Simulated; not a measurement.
Input file for C2H11AlOSi, SMILES `[CH3][AlH-]([CH3])[OH+][SiH3]`:

```yaml
crystal:
  periodic: [false, false, false]
  atoms:
    - {symbol: C, position_ang: [-1.340619, 0.868382, 1.619357]}
    - {symbol: Al, position_ang: [0.186908, 0.075544, 0.672410]}
    - {symbol: C, position_ang: [0.881629, -1.675672, 1.229894]}
    - {symbol: O, position_ang: [-0.426540, -0.181456, -1.182581]}
    - {symbol: Si, position_ang: [0.464470, 0.734768, -2.312053]}
    - {symbol: H, position_ang: [-2.175002, 0.164548, 1.716880]}
    - {symbol: H, position_ang: [-1.064768, 1.162631, 2.637920]}
    - {symbol: H, position_ang: [-1.722448, 1.765553, 1.122139]}
    - {symbol: H, position_ang: [1.257387, 1.111464, 0.007444]}
    - {symbol: H, position_ang: [0.086751, -2.425006, 1.318205]}
    - {symbol: H, position_ang: [1.631350, -2.070256, 0.536865]}
    - {symbol: H, position_ang: [1.359272, -1.616037, 2.213994]}
    - {symbol: H, position_ang: [-1.113253, -0.767266, -1.509838]}
    - {symbol: H, position_ang: [1.877613, 0.316605, -2.341863]}
    - {symbol: H, position_ang: [0.265648, 2.178699, -2.094391]}
    - {symbol: H, position_ang: [-0.191401, 0.334901, -3.590182]}
basis:
  gaussian: {orbitals: def2-TZVPP}
correlation: {method: ccsd_t}
output: {orbitals: {seedname: orbitals}}
```

```sh
$ dft run in.yaml --threads 4 --pin off --events-out ev --progress --plain --max-ram 11315MiB
```

Output of the program, abridged:

```
Functional definition: HF
1889 factors; integrals over basis functions are off by at most 1.1e-3 eV
mean field evaluation 1: about -18715.6919 eV, gradient 4.7e1 eV
mean field evaluation 2: about -18715.9080 eV, gradient 4.8e1 eV
mean field evaluation 4: about -18721.2926 eV, gradient 4.6e0 eV
mean field evaluation 8: about -18721.3682 eV, gradient 2.3e-1 eV
mean field evaluation 16: about -18721.3685 eV, gradient 1.4e-6 eV
mean field -18721.36848777 eV, -687.9976021261 hartree, gradient 1.4e-6 eV, S^2 0.000000; 0 other end points of the search recorded, 0 dependent functions left out
13 core orbitals not correlated: weight in the atoms' cores, before any rotation towards them, 1.000 or more for the frozen orbitals, at most 0.000 for the correlated occupied ones
reference -18721.36848777 eV, -687.9976021261 hartree; 16, 16 occupied and 302, 302 virtual orbitals, 1889 factors
second order -22.66579908 eV of doubles, -0.00000000 eV of singles
cycle   1  -23.75578422 eV  change    -1.1e0 eV  update   9.7e-2
cycle   2  -24.36586899 eV  change   -6.1e-1 eV  update   2.9e-2
cycle   3  -24.45407579 eV  change   -8.8e-2 eV  update   1.2e-2
cycle   4  -24.44725249 eV  change    6.8e-3 eV  update   2.8e-3
cycle   5  -24.44692583 eV  change    3.3e-4 eV  update   1.0e-3
cycle   6  -24.44685059 eV  change    7.5e-5 eV  update   2.9e-4
cycle   7  -24.44673052 eV  change    1.2e-4 eV  update   9.8e-5
cycle   8  -24.44673530 eV  change   -4.8e-6 eV  update   3.6e-5
perturbative correction -0.82835852 eV, -0.0304416142 hartree
Total energy: -18746.64358159 eV, -688.9264446921 hartree
```

It took 22 min on 4 threads of an Arm Neoverse V2 on a shared host, with 5 GiB of host memory at the peak.

The correlation energy is -25.275 eV, 3.3 % of it from (T); the T1 diagnostic reads 0.0099.
